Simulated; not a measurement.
Species: Pt4+. Configuration: [Kr] 4d10 4f14 5s1 5p6 5d6 5f1 (not the ground configuration). All-electron calculation, scalar-relativistic Kohn-Sham, revPBE, spin-polarised, spherical densities, finite nucleus; open shells are filled with parallel spins first (spin-orbit coupling, left out, can overturn this in heavy ions); Fermi nuclear charge, rms radius 5.427 fm. Program: a radial shooting solver on a logarithmic mesh with Libxc functionals.

Normalised radial functions P(r) = r R(r), r in bohr:

r,5p down,5f up
0.0008699,0.0019,0.0000
0.001179,0.0031,0.0000
0.001598,0.0051,0.0000
0.002165,0.0084,0.0000
0.002935,0.0138,0.0000
0.003977,0.0226,0.0000
0.00539,0.0366,0.0000
0.007306,0.0584,0.0000
0.009901,0.0911,0.0000
0.01342,0.1370,0.0001
0.01819,0.1953,0.0002
0.02465,0.2568,0.0006
0.0334,0.2974,0.0016
0.04527,0.2746,0.0042
0.06135,0.1415,0.0106
0.08382,-0.1130,0.0254
0.1136,-0.3642,0.0537
0.154,-0.3911,0.0998
0.2086,-0.0406,0.1585
0.2828,0.4695,0.2066
0.3832,0.5861,0.2074
0.5194,0.0249,0.1326
0.7039,-0.7821,-0.0168
0.954,-1.1466,-0.2147
1.293,-0.8904,-0.4187
1.752,-0.4161,-0.5758
2.375,-0.1138,-0.6274
3.218,-0.0161,-0.5332
4.362,-0.0009,-0.3216
5.911,0.0000,-0.1216
8.012,0.0000,-0.0229

5p down: eigenvalue -111.55 eV, 3 radial nodes at r = 0.0739, 0.214, 0.524 bohr, <r> = 1.07 bohr, 90 % of the charge inside 1.54 bohr. 5f up: eigenvalue -21.169 eV, 1 radial node at r = 0.684 bohr, <r> = 2.75 bohr, 90 % of the charge inside 4.21 bohr.

Time and hardware: the calculation behind this took 0.31 s on one thread (processor not recorded).
